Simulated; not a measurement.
Q: All-electron atom: Md11+ in [Rn] 5f4. All-electron calculation, Dirac Kohn-Sham, PBE, spin-unpolarised, spherical densities, finite nucleus; open shells fill j = l - 1/2 first; Fermi nuclear charge, rms radius 5.89 fm (estimated from 0.836 A^(1/3) + 0.57 fm). Program: a radial shooting solver on a logarithmic mesh with Libxc functionals. Some entries of the table are withheld. Estimate them.

orbital  occ.  eigenvalue (hartree)  r(max) (bohr)  <r> (bohr)
1s1/2       2             -5364.564       0.006779     0.01181
2s1/2       2             -1045.779        0.04184     0.04866
2p1/2       2             -1013.658        0.02891     0.03877
2p3/2       4             -787.3856        0.03909     0.05031
3s1/2       2             -277.5571         0.1188      0.1274
3p1/2       2             -262.4724         0.1092      0.1188
3p3/2       4             -209.0753         0.1292      0.1394
3d3/2       4             -185.3403            (1)         (2)
3d5/2       6             -175.1651            (3)         (4)
4s1/2       2             -80.17028         0.2633         (5)
4p1/2       2             -73.09869         0.2582         (6)
4p3/2       4             -58.51171         0.2957         (7)
4d3/2       4             -47.35885         0.2822      0.3034
4d5/2       6             -44.78222         0.2925      0.3144
4f5/2       6             -30.10674         0.2434      0.2963
4f7/2       8             -29.38476         0.2478      0.3016
5s1/2       2             -24.42642         0.5331      0.5528
5p1/2       2             -21.45670         0.5426      0.5671
5p3/2       4             -17.54195         0.6148      0.6434
5d3/2       4             -13.13066         0.6454      0.6906
5d5/2       6             -12.52420         0.6668      0.7139
6s1/2       2                   (8)          1.053       1.093
6p1/2       2              -7.80206          1.108       1.158
5f5/2       4              -7.41557         0.7437      0.8437
5f7/2       0              -7.29487         0.7553      0.8568
6p3/2       4              -6.80727          1.249       1.299
6d3/2       0              -5.29472          1.410       1.481
6d5/2       0              -5.15239          1.451       1.522
7s1/2       0              -4.46412          1.970       1.971

A: 
(1) 3d3/2 r(max) (bohr): 0.09857
(2) 3d3/2 <r> (bohr): 0.1196
(3) 3d5/2 r(max) (bohr): 0.1037
(4) 3d5/2 <r> (bohr): 0.1255
(5) 4s1/2 <r> (bohr): 0.2744
(6) 4p1/2 <r> (bohr): 0.2711
(7) 4p3/2 <r> (bohr): 0.3101
(8) 6s1/2 eigenvalue (hartree): -8.88876

The run behind this took 0.17 s (wall time) on one thread (processor not recorded).
